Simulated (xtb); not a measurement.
Someone meant to run GFN2-xTB (xtb 6.7.1) on C$_{2}$H$_{5}$O$_{2}$ (SMILES CC(O)=[OH+]), charge +1, singlet, at a GFN2-xTB geometry.

The xtb input:
```
$ xtb mol.xyz --gfn 2 --chrg 1 --uhf 0 --json

# file mol.xyz
9
C    -0.05075687    0.03312616   -0.00106988
O     0.11377432    1.30478316   -0.05777828
O    -1.23877575   -0.41055690    0.02708311
H    -1.95695509    0.25637179    0.00329567
C     1.04903561   -0.93384435    0.03298616
H     2.03083415   -0.46821058    0.00540150
H     0.96274621   -1.55815232    0.92681972
H     0.94995395   -1.63357894   -0.80169884
H     1.02375979    1.65406907   -0.07975445
```

The log (banner, timings and long lists left out):

```
########################################################################
[ERROR] Program stopped due to fatal error
-2- reading geometry input 'mol.xyz' failed
-1- Error: Atom number missmatch in xyz file
 --> mol.xyz:1:1
  |
1 | 9
  | ^ found 8 atoms in input
  |
########################################################################
```

What went wrong, and how is it mended?

The XYZ file lacks its comment line. The program stops before any SCF cycle: `-1- Error: Atom number missmatch in xyz file`. Mend: add the second line.
```diff
 9
+
```
The mended run converges to -14.51049 Eh.
